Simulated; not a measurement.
Calculated with an electronic-structure code (gas phase, PBE0-D4/def2-TZVP geometries, no zero-point term in ΔE). CCSD(T)/CBS adds triple-zeta CCSD(T) − MP2 to the extrapolated MP2 energy (def2 sets, frozen cores). DFT in def2-TZVPP. For Ge outer-core shells are correlated without core-valence functions, which leaves a few kJ/mol of doubt a bond. Scalar relativity is left out up to krypton. Each species was taken in one conformer, which may not be the lowest.

Reaction (redistribution): `[SiH3][SiH]1[SiH2]S1` + `[OH][GeH2][CH2]Cl` → `Cl[SiH]1[SiH2]S1` + `[OH][GeH2][CH2][SiH3]`

CCSD(T)/CBS gives -158.0 kJ/mol.

(1) Another level gave -163.6 kJ/mol. Which?
A. PBE0/def2-TZVPP
B. SCS-MP2/def2-TZVPP
C. r2SCAN/def2-TZVPP
D. PBE-D4/def2-TZVPP

Largest T1 diagnostic among the species: 0.014.

## Answers

(1) B. SCS-MP2/def2-TZVPP -163.6, r2SCAN -155.7, PBE0 -148.0, PBE-D4 -141.0 kJ/mol.

From PBE to PBE0 (25 % exact exchange), in def2-TZVPP and without D4, ΔE moves by −7.4 kJ/mol.

CCSD(T)/CBS has its own doubt, a few kJ/mol and more with outer-core shells, so smaller differences from it don't rank the levels.

Wall-clock times of runs on species here (7 to 12 atoms): PBE-D4/def2-TZVPP single point (4 runs), 1.1 to 5.5 s each; PBE0-D4/def2-TZVP vibrational analysis (3 runs), 2 to 4 min each. They ran on 2 to 4 threads of various AMD EPYC and Arm Neoverse processors (where recorded). Some hosts were shared, and the program was a development build.
